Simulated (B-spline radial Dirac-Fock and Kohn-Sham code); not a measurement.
## Electron momentum distribution of Pu⁸²⁺: Compton profiles

System: plutonium as Pu⁸²⁺ in the configuration [Ne] 3s2.

Input file task.json (cfg lists n, l and occupation; rrms is the nuclear radius in fm):

```json
{"items": [{
  "Z": 94,
  "q": 82,
  "cfg": [[1, 0, 2], [2, 0, 2], [2, 1, 6], [3, 0, 2]],
  "A": 244,
  "rrms": 5.8948,
  "do": ["scatter"],
  "s": [0.0, 0.07, 0.09, 0.11, 0.13, 0.17, 0.21, 0.26, 0.32, 0.4, 0.5, 0.62, 0.77, 0.95, 1.18, 1.47, 1.83, 2.27, 2.82, 3.5, 4.35, 5.41, 6.72],
  "pz": [0, 0.1, 0.2, 0.3, 0.4, 0.5, 0.6, 0.8, 1.0, 1.2, 1.4, 1.6, 1.8, 2.0, 2.5, 3.0, 4.0, 5.0, 7.0, 10.0, 15.0, 20.0, 30.0, 40.0, 60.0, 100.0],
  "hv_scatter": [1000, 2000, 8047.8, 10000, 20000, 30000, 50000, 1000000]
}]}
```

Run with: `python xray_run.py task.json out`

Model: the impulse approximation on Dirac-Fock densities. Program: a radial atomic solver. pz is in atomic units of momentum; subshell profiles are per electron, for a selection of subshells; open shells are spread over both j values by their weights.

| pz | J total | J 2s1/2 | J 2p3/2 | J 3s1/2 |
| --- | --- | --- | --- | --- |
| 0 | 0.2484 | 0.0253 | 0.0145 | 0.0505 |
| 0.6 | 0.2478 | 0.0253 | 0.0145 | 0.0502 |
| 0.8 | 0.2474 | 0.0253 | 0.0145 | 0.0500 |
| 1 | 0.2469 | 0.0252 | 0.0145 | 0.0498 |
| 1.2 | 0.2463 | 0.0252 | 0.0145 | 0.0495 |
| 1.4 | 0.2456 | 0.0252 | 0.0145 | 0.0492 |
| 1.6 | 0.2447 | 0.0251 | 0.0145 | 0.0488 |
| 1.8 | 0.2438 | 0.0251 | 0.0145 | 0.0484 |
| 2 | 0.2427 | 0.0250 | 0.0145 | 0.0479 |
| 2.5 | 0.2397 | 0.0249 | 0.0145 | 0.0465 |
| 3 | 0.2360 | 0.0247 | 0.0145 | 0.0449 |
| 4 | 0.2274 | 0.0242 | 0.0145 | 0.0411 |
| 5 | 0.2172 | 0.0237 | 0.0145 | 0.0366 |
| 7 | 0.1949 | 0.0222 | 0.0145 | 0.0271 |
| 10 | 0.1636 | 0.0194 | 0.0143 | 0.0148 |
| 15 | 0.1297 | 0.0141 | 0.0134 | 0.00562 |
| 20 | 0.1094 | 0.00912 | 0.0119 | 0.00464 |
| 30 | 0.07055 | 0.00299 | 0.00777 | 0.00302 |
| 40 | 0.04117 | 0.000993 | 0.00429 | 0.000900 |
| 60 | 0.01635 | 0.000623 | 0.00110 | 0.000158 |
| 100 | 0.004576 | 0.000359 | 8.97e-05 | 0.000105 |

J(0) = 0.2484. The 3s1/2 subshell gives the largest part, 41 %.

Mean momentum ⟨p⟩ by subshell (a.u.): 1s1/2 116, 2s1/2 42.0, 2p1/2 54.0, 2p3/2 43.1, 3s1/2 22.8.

Values without a named source are computed, but for edge energies of neutral atoms, which are taken from tables.
